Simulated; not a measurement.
Ionisation ladder of barium, from Ba XXIII to Ba XLIV. Each ion is in the ground configuration listed by NIST, and IE = E(next ion) - E(this ion). Calculated with a radial shooting solver on a logarithmic mesh with Libxc functionals: scalar-relativistic Kohn-Sham, LDA (Slater exchange, VWN5 correlation), spin-polarised, spherical densities, finite nucleus; open shells are filled with parallel spins first (spin-orbit coupling, left out, can overturn this in heavy ions); Fermi nuclear charge, rms radius 4.8378 fm.

Ba XXIII: configuration [Ar] 3d10 4s2 4p4; IE, Delta-SCF (eV) 721.31; -e(HOMO) (eV) 704.64; HOMO 4p down; <r> HOMO (bohr) 0.633; IE, NIST (eV) 717; kind theory; error (eV) +4.3
Ba XXIV: configuration [Ar] 3d10 4s2 4p3; IE, Delta-SCF (eV) 764.42; -e(HOMO) (eV) 746.92; HOMO 4p up; <r> HOMO (bohr) 0.626; IE, NIST (eV) 752; kind theory; error (eV) +12.4
Ba XXV: configuration [Ar] 3d10 4s2 4p2; IE, Delta-SCF (eV) 799.99; -e(HOMO) (eV) 782.48; HOMO 4p up; <r> HOMO (bohr) 0.621; IE, NIST (eV) 809; kind theory; error (eV) -9.0
Ba XXVI: configuration [Ar] 3d10 4s2 4p1; IE, Delta-SCF (eV) 835.34; -e(HOMO) (eV) 818.01; HOMO 4p up; <r> HOMO (bohr) 0.615; IE, NIST (eV) 846; kind theory; error (eV) -10.7
Ba XXVII: configuration [Ar] 3d10 4s2; IE, Delta-SCF (eV) 941.51; -e(HOMO) (eV) 924.52; HOMO 4s; <r> HOMO (bohr) 0.595; IE, NIST (eV) 935; kind theory; error (eV) +6.5
Ba XXVIII: configuration [Ar] 3d10 4s1; IE, Delta-SCF (eV) 981.40; -e(HOMO) (eV) 964.42; HOMO 4s up; <r> HOMO (bohr) 0.590; IE, NIST (eV) 976.6; kind semi-emp.; error (eV) +4.8
Ba XXIX: configuration [Ar] 3d10; IE, Delta-SCF (eV) 1701.1; -e(HOMO) (eV) 1659.9; HOMO 3d; <r> HOMO (bohr) 0.258; IE, NIST (eV) 1695; kind theory; error (eV) +6.1
Ba XXX: configuration [Ar] 3d9; IE, Delta-SCF (eV) 1785.7; -e(HOMO) (eV) 1743.8; HOMO 3d down; <r> HOMO (bohr) 0.255; IE, NIST (eV) 1776; kind theory; error (eV) +9.7
Ba XXXI: configuration [Ar] 3d8; IE, Delta-SCF (eV) 1871.5; -e(HOMO) (eV) 1829.0; HOMO 3d down; <r> HOMO (bohr) 0.252; IE, NIST (eV) 1864; kind theory; error (eV) +7.5
Ba XXXII: configuration [Ar] 3d7; IE, Delta-SCF (eV) 1958.4; -e(HOMO) (eV) 1915.4; HOMO 3d down; <r> HOMO (bohr) 0.249; IE, NIST (eV) 1958; kind theory; error (eV) +0.4
Ba XXXIII: configuration [Ar] 3d6; IE, Delta-SCF (eV) 2046.3; -e(HOMO) (eV) 2002.8; HOMO 3d down; <r> HOMO (bohr) 0.247; IE, NIST (eV) 2047; kind theory; error (eV) -0.7
Ba XXXIV: configuration [Ar] 3d5; IE, Delta-SCF (eV) 2160.1; -e(HOMO) (eV) 2114.8; HOMO 3d up; <r> HOMO (bohr) 0.243; IE, NIST (eV) 2142; kind theory; error (eV) +18.1
Ba XXXV: configuration [Ar] 3d4; IE, Delta-SCF (eV) 2252.7; -e(HOMO) (eV) 2206.9; HOMO 3d up; <r> HOMO (bohr) 0.240; IE, NIST (eV) 2256; kind theory; error (eV) -3.3
Ba XXXVI: configuration [Ar] 3d3; IE, Delta-SCF (eV) 2346.6; -e(HOMO) (eV) 2300.2; HOMO 3d up; <r> HOMO (bohr) 0.238; IE, NIST (eV) 2349; kind theory; error (eV) -2.4
Ba XXXVII: configuration [Ar] 3d2; IE, Delta-SCF (eV) 2441.5; -e(HOMO) (eV) 2394.6; HOMO 3d up; <r> HOMO (bohr) 0.236; IE, NIST (eV) 2452; kind theory; error (eV) -10.5
Ba XXXVIII: configuration [Ar] 3d1; IE, Delta-SCF (eV) 2537.2; -e(HOMO) (eV) 2490.0; HOMO 3d up; <r> HOMO (bohr) 0.233; IE, NIST (eV) 2547; kind theory; error (eV) -9.8
Ba XXXIX: configuration [Ar]; IE, Delta-SCF (eV) 2846.4; -e(HOMO) (eV) 2804.9; HOMO 3p; <r> HOMO (bohr) 0.261; IE, NIST (eV) 2814; kind theory; error (eV) +32.4
Ba XL: configuration [Ne] 3s2 3p5; IE, Delta-SCF (eV) 2931.4; -e(HOMO) (eV) 2890.1; HOMO 3p down; <r> HOMO (bohr) 0.259; IE, NIST (eV) 2901; kind theory; error (eV) +30.4
Ba XLI: configuration [Ne] 3s2 3p4; IE, Delta-SCF (eV) 3015.6; -e(HOMO) (eV) 2974.8; HOMO 3p down; <r> HOMO (bohr) 0.258; IE, NIST (eV) 2994; kind theory; error (eV) +21.6
Ba XLII: configuration [Ne] 3s2 3p3; IE, Delta-SCF (eV) 3124.8; -e(HOMO) (eV) 3081.8; HOMO 3p up; <r> HOMO (bohr) 0.256; IE, NIST (eV) 3081; kind theory; error (eV) +43.8
Ba XLIII: configuration [Ne] 3s2 3p2; IE, Delta-SCF (eV) 3212.6; -e(HOMO) (eV) 3169.7; HOMO 3p up; <r> HOMO (bohr) 0.254; IE, NIST (eV) 3266; kind theory; error (eV) -53.4
Ba XLIV: configuration [Ne] 3s2 3p1; IE, Delta-SCF (eV) 3299.3; -e(HOMO) (eV) 3257.1; HOMO 3p up; <r> HOMO (bohr) 0.252; IE, NIST (eV) 3363; kind theory; error (eV) -63.7

Reference values: NIST Atomic Spectra Database (exp. = measured, semi-emp. = semi-empirical, theory = theoretical value adopted there). The ionisation energy per charge of the ion left behind rises most, in proportion, at Ba XXIX ([Ar] 3d10), from 35.050 to 58.660 eV. Open shells are spherical and high-spin; term and fine-structure splittings are not resolved. Spin-orbit splitting is averaged out at the scalar-relativistic level.

Cost: 23 timed runs behind this took 0.11 to 0.24 s of wall time each (median 0.15 s), on one thread (processor not recorded).
